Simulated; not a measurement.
A set of 12 reactions (substitution), with CCSD(T)/CBS values in kJ/mol:

```csv
reaction,ΔE
`NCC(F)F` + `N[SiH3]` → `FC(F)N[SiH3]` + CH₃NH₂,16.5
`CNC(C)=O` + NH₃ → `CNC(N)=O` + CH₄,-22.3
`C=COCCO` + HCl → `C=COCCCl` + H₂O,-22.1
`COCN` + `O=CO` → `COCOC=O` + NH₃,5.3
`C[O][SnH]([CH3])[NH2]` + `[OH][Ti]([F])([F])[SeH]` → `C[Se][Ti]([OH])([F])[F]` + `[CH3][SnH]([NH2])[OH]`,-56.2
`CBCC` + CH₃SH → `CBCSC` + CH₄,-15.7
`COCN` + `[SH][GeH3]` → `NC[S][GeH3]` + CH₃OH,-5.7
`FC(F)[SiH3]` + `CCO` → `CCOC(F)F` + SiH₄,-25.9
`[CH3][SnH2][CH2][AlH2]` + H–F → `F[CH2][AlH2]` + `[CH3][SnH3]`,132.1
`BN(C)C=C` + `C#CO` → `C#COC` + `BNC=C`,20.9
`C[CH2][Sn][Br]` + `[CH3][Mg][OH]` → `C[O][Mg][CH3]` + `[CH3][Sn][Br]`,48.2
`CCC(C)CS` + H–F → `CCC(C)F` + CH₃SH,33.3
```

Gas-phase electronic energies from the program, PBE0-D4/def2-TZVP geometries. CCSD(T)/CBS is the MP2 limit (def2-TZVPP, def2-QZVPP) plus CCSD(T) − MP2 in def2-TZVPP, frozen cores. This one scheme is used for every species. DFT in def2-TZVPP. B3LYP here is the variant with VWN-RPA as its local correlation; programs differ in this. def2 core potentials past Kr. For Br, Ge, Mg, Se, Sn, Ti outer-core shells are correlated without core-valence functions, which leaves a few kJ/mol of doubt a bond. Scalar relativity is left out up to krypton. Each species was taken in one conformer, which may not be the lowest.

(1) Give the mean, mean absolute and largest difference (level minus CCSD(T)/CBS, kJ/mol) for: PBE0-D4, B3LYP-D4, ωB97X-V, ωB97M-V, r2SCAN, B3LYP, HF/def2-TZVPP, MP2/def2-TZVPP, CCSD/def2-TZVPP, CCSD(T)/def2-TZVPP, MP2/def2-QZVPP, HF/CBS(def2), MP2/CBS(def2), CCSD/CBS(def2). (An estimate is asked.)

The largest T1 diagnostic in the set is 0.023, for `[OH][Ti]([F])([F])[SeH]` (customary mark 0.02).

CCSD(T)/CBS is a level of theory with its own doubt, and the functionals carry their triple-zeta basis error, so these figures describe this set and don't rank the functionals.

Answers

(1) The program gave:
```csv
level,mean,mean absolute,largest
PBE0-D4,-2.6,5.6,-17.9
B3LYP-D4,-4.9,8.4,-29.5
ωB97X-V,-4.3,9.0,-29.6
ωB97M-V,-3.2,6.7,-23.5
r2SCAN,-5.1,8.6,-23.4
B3LYP,-6.7,12.9,-41.1
HF/def2-TZVPP,-9.3,18.8,-46.5
MP2/def2-TZVPP,0.9,4.1,10.8
CCSD/def2-TZVPP,-1.2,5.9,-14.0
CCSD(T)/def2-TZVPP,-0.8,3.9,-8.9
MP2/def2-QZVPP,1.3,5.0,14.0
HF/CBS(def2),-9.2,18.8,-46.1
MP2/CBS(def2),1.6,6.1,17.7
CCSD/CBS(def2),-0.4,2.0,-5.1
```

Wall-clock times of runs on species here (2 to 18 atoms): PBE0-D4/def2-TZVPP single point (43 runs), 0.15 to 10 s each on 2 to 4 threads, plus one NVIDIA H100 GPU for 5 of the runs; wB97X-V/def2-TZVPP single point (43 runs), 0.4 to 19 s each on 2 to 4 threads, plus one NVIDIA H100 GPU for 5 of the runs; MP2/def2-QZVPP single point (30 runs), 3.4 to 49 s each on 2 to 4 threads, plus one NVIDIA H100 GPU for 6 of the runs; PBE0-D4/def2-TZVP vibrational analysis (29 runs), 0.8 s to 3.9 min each on 2 to 4 threads. They ran on various AMD EPYC, Arm Neoverse and Intel Xeon processors (where recorded). Some hosts and some GPUs were shared with other jobs. The program was a development build.
